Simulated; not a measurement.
A set of 12 reactions (ligand exchange), with CCSD(T)/CBS values in kJ/mol:

```tsv
reaction	ΔE
`C[Se][SiH2]Cl` + `N[SiH3]` → `[SiH3]N[SiH2]Cl` + `C[SeH]`	-5.5
`C[SiH2]C1C=N1` + `[AsH3]` → `C[SiH2][AsH2]` + `C1=NC1`	-36.8
`O[Si](O)(O)F` + `BO` → `BO[Si](O)(O)O` + H–F	50.4
`[OH][Al]([F])[ZnH]` + `BO` → `B[O][Al]([OH])[F]` + `[ZnH2]`	-85.6
`Br[SiH]1C=N1` + H–F → `F[SiH]1C=N1` + HBr	-35.5
`O[Si](O)([SiH3])O[SiH3]` + NH₃ → `N[Si](O)([SiH3])O[SiH3]` + H₂O	44.1
`F[CH2][SnH3]` + HBr → `[Br][SnH3]` + `CF`	-144.4
`CB(N)C[SiH3]` + `[AsH3]` → `[SiH3][AsH2]` + `CB(C)N`	-23.2
`C[Se][SiH2]O` + `[OH][GeH2][OH]` → `O[SiH2][O][GeH2][OH]` + `C[SeH]`	-63.9
`[SiH3]O[SiH2]S` + `NBS` → `[SiH3]NBS` + `O[SiH2]S`	59.6
`C#[C][GeH2][GaH][NH2]` + NH₃ → `C#[C][GeH2][NH2]` + `[NH2][GaH2]`	40.6
`N[SiH2]O[SiH3]` + H–F → `F[SiH2]O[SiH3]` + NH₃	-87.3
```

Calculated with an electronic-structure code (gas phase, PBE0-D4/def2-TZVP geometries, no zero-point term in ΔE). CCSD(T)/CBS adds triple-zeta CCSD(T) − MP2 to the extrapolated MP2 energy (def2 sets, frozen cores). This one scheme is used for every species. Functionals use def2-TZVPP. B3LYP here is the variant with VWN-RPA as its local correlation; programs differ in this. def2 core potentials past Kr. For As, Br, Ga, Ge, Se, Sn outer-core shells are correlated without core-valence functions, which leaves a few kJ/mol of doubt a bond. Scalar relativity is left out up to krypton. One conformer a species, not always the lowest.

Question: Give the mean, mean absolute and largest difference (level minus CCSD(T)/CBS, kJ/mol) for: ωB97X-V, ωB97M-V, B2PLYP, PBE, B3LYP, MP2/def2-TZVPP, SCS-MP2/def2-TZVPP, CCSD/def2-TZVPP, CCSD(T)/def2-TZVPP, MP2/def2-QZVPP, SCS-MP2/def2-QZVPP, HF/CBS(def2), MP2/CBS(def2), CCSD/CBS(def2). (Estimate.)

Answer: The calculation gave: 
```tsv
level	mean	mean absolute	largest
ωB97X-V	-1.0	3.2	-8.9
ωB97M-V	-0.3	2.9	-7.5
B2PLYP	-1.8	4.4	-10.0
PBE	4.4	7.5	22.4
B3LYP	-1.4	5.0	-13.8
MP2/def2-TZVPP	-0.9	2.5	-11.1
SCS-MP2/def2-TZVPP	-2.6	5.1	-11.8
CCSD/def2-TZVPP	-2.2	4.7	-9.4
CCSD(T)/def2-TZVPP	-0.9	3.6	8.0
MP2/def2-QZVPP	-0.6	2.1	-9.5
SCS-MP2/def2-QZVPP	-2.4	4.2	-10.4
HF/CBS(def2)	-9.7	15.3	-26.5
MP2/CBS(def2)	-0.1	2.9	-7.5
CCSD/CBS(def2)	-1.3	2.0	-3.8
```

The largest T1 diagnostic in the set is 0.016, for `[ZnH2]` (customary mark 0.02).

CCSD(T)/CBS is a level of theory with its own doubt, and the functionals carry their triple-zeta basis error, so these figures describe this set and don't rank the functionals.

Wall times of runs on species here (2 to 15 atoms): PBE0-D4/def2-TZVPP single point (40 runs), 0.15 to 6 s each on 2 to 4 threads, plus one NVIDIA H100 GPU for 3 of the runs; wB97M-V/def2-TZVPP single point (40 runs), 0.55 to 19 s each on 2 to 4 threads, plus one NVIDIA H100 GPU for 3 of the runs; CCSD(T)/def2-QZVPP single point (9 runs), 0.75 s to 2.5 min each on 2 to 4 threads; PBE0-D4/def2-TZVP vibrational analysis (35 runs), 0.8 s to 4.4 min each on 2 to 4 threads. They ran on various AMD EPYC, Arm Neoverse and Intel Xeon processors (where recorded). Some hosts and some GPUs were shared with other jobs. The program was a development build.
